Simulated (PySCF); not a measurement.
chloro(silyloxy)silane (ClH₅OSi₂), SMILES [SiH3]O[SiH2]Cl. Atoms are numbered in the order given.

```xyz
9

Si    -2.0234     0.2040    -0.4873
O     -0.4345     0.4813    -0.9215
Si     1.1302     0.2806    -0.4544
Cl     1.1669    -0.7097     1.3758
H     -2.2703    -1.2581    -0.3481
H     -2.8820     0.7588    -1.5661
H     -2.3302     0.8845     0.8014
H      1.7778     1.6015    -0.2756
H      1.8493    -0.5554    -1.4444
```

Coordinates come from a B3LYP-D3(BJ)/def2-SVP optimisation. The values are those of a single conformer.

Method: PBE/def2-TZVP in PySCF.

ESP charges are fitted to the potential on shells at 1.4 to 2.0 van der Waals radii. Atomic charges (e):

```json
[
 {"atom": "Si1", "Löwdin": "0.15", "IAO": "0.82", "ESP fit": "0.27", "meta-Löwdin": "0.69"},
 {"atom": "O2", "Löwdin": "-0.01", "IAO": "-0.85", "ESP fit": "-0.19", "meta-Löwdin": "-0.79"},
 {"atom": "Si3", "Löwdin": "-0.15", "IAO": "0.99", "ESP fit": "0.16", "meta-Löwdin": "0.87"},
 {"atom": "Cl4", "Löwdin": "0.21", "IAO": "-0.32", "ESP fit": "-0.12", "meta-Löwdin": "-0.30"},
 {"atom": "H5", "Löwdin": "-0.04", "IAO": "-0.13", "ESP fit": "-0.05", "meta-Löwdin": "-0.10"},
 {"atom": "H6", "Löwdin": "-0.04", "IAO": "-0.12", "ESP fit": "-0.05", "meta-Löwdin": "-0.09"},
 {"atom": "H7", "Löwdin": "-0.04", "IAO": "-0.13", "ESP fit": "-0.05", "meta-Löwdin": "-0.10"},
 {"atom": "H8", "Löwdin": "-0.04", "IAO": "-0.13", "ESP fit": "0.01", "meta-Löwdin": "-0.10"},
 {"atom": "H9", "Löwdin": "-0.04", "IAO": "-0.13", "ESP fit": "0.01", "meta-Löwdin": "-0.10"}
]
```

**Question.** Give the Mayer and Wiberg (Löwdin basis) orders of the bonds. (The exact figures need the calculation; the answer reports its results.)

**Answer.** 
```json
[
 {"bond": "Si1–O2", "Mayer": "1.12", "Wiberg": "1.56"},
 {"bond": "O2–Si3", "Mayer": "1.23", "Wiberg": "1.65"},
 {"bond": "Si3–Cl4", "Mayer": "1.16", "Wiberg": "1.82"},
 {"bond": "Si1–H5", "Mayer": "0.94", "Wiberg": "0.97"},
 {"bond": "Si1–H6", "Mayer": "0.94", "Wiberg": "0.97"},
 {"bond": "Si1–H7", "Mayer": "0.94", "Wiberg": "0.97"},
 {"bond": "Si3–H8", "Mayer": "0.92", "Wiberg": "0.95"},
 {"bond": "Si3–H9", "Mayer": "0.92", "Wiberg": "0.95"}
]
```
